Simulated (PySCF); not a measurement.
An unknown is described by computed data only.

Elements present: C, F and H. Monoisotopic mass: 110.0343 u.

- Couplings: largest of the computed one-bond spin–spin couplings (means over like bonds): 19F–13C -342.3 (×3), 13C–1H +170.6, 13C–1H +165.4, 13C–1H +165.0, 13C–1H +135.3 (×2), 13C–13C +78.4, 13C–13C +63.8, 13C–13C +45.9 Hz [B3LYP/pcJ-1, spin–dipole term left out for some pairs]
- Polarisability: 52.3 au [CAM-B3LYP/def2-SVPD]
- Triplet: lowest triplet excitation (Tamm–Dancoff): 4.36 eV [TDA CAM-B3LYP/def2-SVPD]
- Rotational structure: rotational constants A, B, C: 5.026, 1.647, 1.624 GHz [PBE0-D3(BJ)/def2-SVP]
- NMR, other nuclei: isotropic shieldings of nuclei other than C and H, by class: 238 (3 F) ppm [GIAO PBE/pcSseg-2]
- 13C NMR: chemical shifts (computed TMS as zero) by class: 141.4 (1 C), 140.6 (1 C), 129.4 (1 C), 46.3 (1 C) ppm [GIAO PBE/pcSseg-2]
- Dipole: 2.34 D [CAM-B3LYP/def2-SVPD]

Gas-phase values; electronic properties from PySCF, density fitting. Levels stand in brackets. One conformer (not necessarily the lowest) at the PBE0-D3(BJ)/def2-SVP geometry, without solvent, vibrations or thermal averaging. NMR values are class means; diastereotopic atoms form classes of their own.

Problem. Which formula fits the mass and the elements?

Solution. C4H5F3 (calculated 110.0343). No other formula that holds each of these elements comes within 0.0003 u with a fitting electron parity and a possible valence count.

Problem. Give a SMILES that accounts for the data.

Solution. Numbering: `[CH2:1]=[CH:2][CH2:3][C:4]([F:5])([F:6])[F:7]`. Its formula, C4H5F3, gives 1 degree of unsaturation: 0 rings and 1 π bond in the structure found. 4 carbons fall into 4 classes; from least to most shielded: alkene CH carbon [C2] (141.4 ppm), CF3 carbon [C4] (140.6 ppm), terminal =CH2 carbon [C1] (129.4 ppm), allylic carbon [C3] (46.3 ppm). The other shieldings belong to: 238 ppm, fluorine of a CF3 group [F5/F6/F7]. The couplings run between: -342.3 Hz, fluorine of a CF3 group [F5] and CF3 carbon [C4] (with 2 like pairs); +170.6 Hz, terminal =CH2 carbon [C1] and its hydrogen; +165.4 Hz, alkene CH carbon [C2] and its hydrogen; +165.0 Hz, terminal =CH2 carbon [C1] and its hydrogen; +135.3 Hz, allylic carbon [C3] and its hydrogen (with 1 like pair); +78.4 Hz, terminal =CH2 carbon [C1] and alkene CH carbon [C2]; +63.8 Hz, allylic carbon [C3] and CF3 carbon [C4]; +45.9 Hz, alkene CH carbon [C2] and allylic carbon [C3]. The optimised geometry has point group C1 and is an asymmetric top. Structure: `C=CCC(F)(F)F`. Computed isomers that give other values at the same levels: `C[C@]1(F)CC1(F)F` (rotational constant A: 3.668 GHz; this holds for the one conformer computed); `FC(F)(F)C1CC1` (static isotropic polarisability: 48.3 au). The assignments are read from this structure; whether some other isomer fits the data as well wasn't checked.

Conformer computed: `[CH2:1]=[CH:2][CH2:3][C:4]([F:5])([F:6])[F:7]`: C1–C2–C3–C4 128°, C2–C3–C4–F5 179°.

Wall time of the runs with 12 atoms in the input: PBE0-D3(BJ)/def2-SVP geometry optimisation (2 runs), 35 to 36 s each; B3LYP/pcJ-1 indirect spin-spin coupling, 42 s; PBE/pcSseg-2 NMR shielding, 60 s; TDDFT CAM-B3LYP/def2-SVPD (2 runs), 50 to 92 s each. They ran on one thread (processor not recorded). The times give a sense of scale, and aren't a controlled comparison.
